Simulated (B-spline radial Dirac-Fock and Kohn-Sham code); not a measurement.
A summary of the ionisation energies of fermium (Z = 100) against charge, from Dirac-Fock (average of configuration) total-energy differences with a finite nucleus, the Breit interaction including its frequency dependence, and self-energy and vacuum-polarisation corrections and from the NIST table. The largest relative steps of the computed values, from charge +5 on, come at Fm²²⁺ (78 electrons left, 453.1 to 623.2 eV); Fm⁷²⁺ (28 electrons left, 5859.9 to 9307.2 eV); Fm⁹⁰⁺ (10 electrons left, 15042.7 to 32331.1 eV); Fm⁹⁸⁺ (2 electrons left, 40481.2 to 158158.3 eV). The median of |NIST − computed| / NIST over the 100 ions is 1.67 %.

```tsv
charge	computed (eV)	NIST (eV)
0	5.33	6.5
7	116.2	120
14	247.2	276
21	453.1	453
28	825.4	837
35	1265.6	1230
42	2068.3	1940
49	2630.4	2590
56	3599.6	3561
63	4189.0	4245
70	5763.5	5760
77	10285.2	10160
84	12749.3	12220
91	32849.2	30800
98	158158.3	158171
```
